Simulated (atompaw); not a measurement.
Building the PAW (atompaw) potential for S (PBE, scalar-relativistic).

Input for atompaw 4.2.0.5:

```
S 16
GGA-PBE scalarrelativistic loggrid 1500 logderivrange -3 5 201
3 3 0 0 0 0
3 1 4
0 0 0
c
c
v
c
v
2
1.50 1.30 1.10 1.20
y
-0.8
n
y
0.65
n
y
-0.2
n
custom rrkj gramschmidtortho sinc
3 1 troulliermartins
1.50
1.50
1.50
1.50
1.50
PWSCFOUT
UPFDX 0.0125d0 UPFXMIN -7.d0 UPFZMESH 16.d0
END
```

Command:

```bash
atompaw < S.input > S.log
```

Output (summary file):

```
Completed calculations for S (AE)

 Exchange-correlation type: GGA, Perdew-Burke-Ernzerhof

 Radial integration grid is logarithmic
 r0 =   4.9965115E-04 h =   7.9944185E-03   n =      1500 rmax =   8.0000000E+01

 Scalar relativistic calculation

 AEatom converged in  28 iterations
   nz     =  16.00
   delta  =       9.029142544029E-17

 All Electron Orbital energies:
  n  l      occupancy      energy
  1  0      2.0000000E+00 -1.7683308E+02
  2  0      2.0000000E+00 -1.5560289E+01
  3  0      2.0000000E+00 -1.2683271E+00
  2  1      6.0000000E+00 -1.1502956E+01
  3  1      4.0000000E+00 -5.1513328E-01

 Total energy
   Total                    :     -798.09183645561257

 ---
 Completed calculations for S (SC)

 Exchange-correlation type: GGA, Perdew-Burke-Ernzerhof

 Radial integration grid is logarithmic
 r0 =   4.9965115E-04 h =   7.9944185E-03   n =      1500 rmax =   8.0000000E+01

 Scalar relativistic calculation

 SCatom converged in   2 iterations
   nz     =  16.00
   delta  =       7.470241254271E-17

 Valence Electron Orbital energies:
  n  l      occupancy      energy
   3  0      2.0000000E+00 -1.2683271E+00
   3  1      4.0000000E+00 -5.1513328E-01

 Total energy
   Total                    :     -798.09183645725636
   Valence                  :      -65.99045122913230

 PAW parameters:
       lmax =            2
         rc =    1.5045214282616985
        irc =         1003
   rc_shape =    1.3028105960524052
    rc_vloc =    1.1013878112834656
    rc_core =    1.2026744961957976
   Vloc: Norm-conserving Troullier-Martins with l= 3;e=   1.0000E+00
   Projector type: RRKJ pseudization + Gram-Schmidt ortho.
   Sinc^2 compensation charge shape zeroed at   1.3028E+00

 Number of basis functions     5
 No.   n  nodes  l      Energy         Cp coeff         Occ
  1    3    2    0   -0.1268327E+01  0.1000000E+01  0.2000000E+01
  2  999    3    0   -0.8000000E+00  0.3420923E-03  0.0000000E+00
  3    3    1    1   -0.5151333E+00  0.1000000E+01  0.4000000E+01
  4  999    2    1    0.6500000E+00  0.3823109E-02  0.0000000E+00
  5  999    0    2   -0.2000000E+00  0.1000000E+01  0.0000000E+00

 Eigenvalues of overlap operator (in the basis of projectors):
    1        3.06141383E-01
    2        5.38160933E-01
    3        1.75781355E+00
    4        7.20226658E+00
    5        1.05367898E+03

 Orbital leakage outside PAW augmentation regions
   orb  is_core?  %out_of_sphere
   1 0    T           0.00
   2 0    T           0.05
   3 0    F          56.96
   2 1    T           0.10
   3 1    F          71.35

 Summary of PAW energies
   Total valence energy     :    -65.99047868434616
   Smooth energy            :     24.38536988673971
   One center               :    -90.37584857108587
   Smooth kinetic           :      7.62025818874744
   Vloc energy              :     -1.67775825571658
   Smooth exch-corr         :     -5.59850774626003
   One-center xc            :    -45.33251141584127
```

The run took about 0.69 s on one core of a shared server CPU.
